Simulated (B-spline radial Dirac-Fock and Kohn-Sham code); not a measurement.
# Energy-loss ionisation edge O3 of Ra

System: neutral radium, 1s2 2s2 2p6 3s2 3p6 3d10 4s2 4p6 4d10 4f14 5s2 5p6 5d10 6s2 6p6 7s2. These are calculated numbers from a B-spline atomic structure program; the model is the first Born approximation with generalised oscillator strengths from a Dirac-Hartree-Slater potential (longitudinal and transverse terms; continuum final states only, so no white lines or fine structure). The edge is taken at 153.0 eV (tabulated value).

Input of the calculation (task.json; shells as n, l, electrons):

```json
{"items": [{
  "Z": 88,
  "q": 0,
  "cfg": [[1, 0, 2], [2, 0, 2], [2, 1, 6], [3, 0, 2], [3, 1, 6], [3, 2, 10], [4, 0, 2], [4, 1, 6], [4, 2, 10], [4, 3, 14], [5, 0, 2], [5, 1, 6], [5, 2, 10], [6, 0, 2], [6, 1, 6], [7, 0, 2]],
  "A": 226,
  "rrms": 5.7211,
  "do": "eels",
  "beams": [[80, 5], [80, 10], [80, 20], [80, 50], [100, 20], [100, 50], [120, 5], [120, 20], [120, 100], [200, 5], [200, 50], [300, 5], [300, 20], [300, 50]],
  "edges": {"O3": 153.0}
}]}
```

Run with: `python xray2_run.py task.json out`

Edge shape dσ/dE in barn per eV:

```
E − edge (eV)  80 kV, 5 mrad  200 kV, 5 mrad  300 kV, 5 mrad
            1            164             174             194
            3            103            93.6            95.4
            6           89.8            79.9            80.2
           10           80.2            71.2            71.2
           15           71.2            63.1            62.9
           20           63.8            56.4            56.1
           30           51.5            45.6            45.1
           40           42.5            37.7            37.1
           50           35.7            31.8            31.2
           65           28.3            25.4            25.0
           80           23.0            20.9            20.5
          100           18.0            16.6            16.3
          125           13.6            12.9            12.7
          150           10.7            10.3            10.2
          200           6.86            7.02            7.03
          250           4.62            4.99            5.07
          300           3.22            3.67            3.78
```

For the first setting the maximum lies 1 eV above the edge. The intensity 300 eV above the edge is 2.0 % of the maximum.
